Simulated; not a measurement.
Species: the antimony ion Sb3+. Configuration: [Kr] 4d9 5s2 5p1 (not the ground configuration). Method: scalar-relativistic Kohn-Sham, PBE, spin-polarised, spherical densities, finite nucleus; open shells are filled with parallel spins first (spin-orbit coupling, left out, can overturn this in heavy ions); Fermi nuclear charge, rms radius 4.6802 fm; computed with a radial shooting solver on a logarithmic mesh with Libxc functionals.

Normalised radial functions P(r) = r R(r), r in bohr:

```
   r/bohr * 5d up (the largest magnitude, 0.624, reaches the edge; | marks zero)
  0.00273                             *
 0.004239                             *
 0.006581                             *
  0.01022                             *
  0.01587                             *
  0.02464                             *
  0.03825                             |*
   0.0594                             | *
  0.09223                             |   *
   0.1432                             |      *
   0.2223                             |       *
   0.3452                             |*
   0.5361                   *         |
   0.8323                 *           |
    1.292                             | *
    2.007                             |                     *
    3.091                             |                          *
    4.799                             |            *
    7.452                             | *
```

5d up (empty): eigenvalue -18.111 eV, 2 radial nodes at r = 0.366, 1.24 bohr, <r> = 3.11 bohr, 90 % of the charge inside 4.54 bohr.

Run time: the calculation behind this took 0.32 s of wall time on one thread (processor not recorded).
